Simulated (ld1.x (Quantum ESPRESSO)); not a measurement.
## Building the ultrasoft potential for mendelevium (PBE, fully relativistic).

Md, ultrasoft, made with ld1.x (Quantum ESPRESSO) 7.5 (PBE, fully relativistic). Core [Rn], reference 5f13 6d0 7s0.5 7p0 (charge +1.5). Waves: 7s (bound): rcut 2.35, rcutus 2.55 bohr; 7s channel at -0.45 Ry: rcut 2.35, rcutus 2.55 bohr; 7p (bound, empty): rcut 4.40, rcutus 4.65 bohr; 7p channel at 2.2 Ry: rcut 4.40, rcutus 4.65 bohr; 6d (bound, empty): rcut 2.20, rcutus 2.90 bohr; 6d channel at 2.55 Ry: rcut 2.20, rcutus 2.90 bohr; 5f (bound): rcut 1.40, rcutus 1.60 bohr; 5f channel at -0.75 Ry: rcut 1.40, rcutus 1.60 bohr. Local part: all-electron potential smoothed inside 1.95 bohr (lloc = -1). Core correction: a·sin(br)/r model core inside 1.40 bohr. Augmentation charge: built from norm-conserving waves at rcut, not smoothed further.

Open shells are filled in proportion to 2j + 1 (rel_dist='average').

All-electron outer shells of the reference configuration (PBE, scalar-relativistic, ld1.x):

```
shell  level (eV)  outermost node (bohr)  outermost maximum (bohr)
   6s      -72.90                   0.65                      1.12
   6p      -36.09                   0.75                      1.38
   5f      -16.20                   0.36                      0.81
   7s      -12.77                   1.47                      2.89
   6d       -9.44                   0.89                      2.14
   7p       -7.64                   1.92                      4.04
```

Q: Does the generator finish with these settings?

A: No. ld1.x (Quantum ESPRESSO) 7.5 stopped with "run_pseudo: Errors in PS-KS equation": the pseudo-atom solver did not find the valence states with the expected number of nodes, which is the usual sign of a ghost state. Before that it printed "Warning: n=1, l=0 expected 0 nodes, found 1".

Run time: the run behind this lasted 1.3 s of wall time on one thread (processor not recorded).
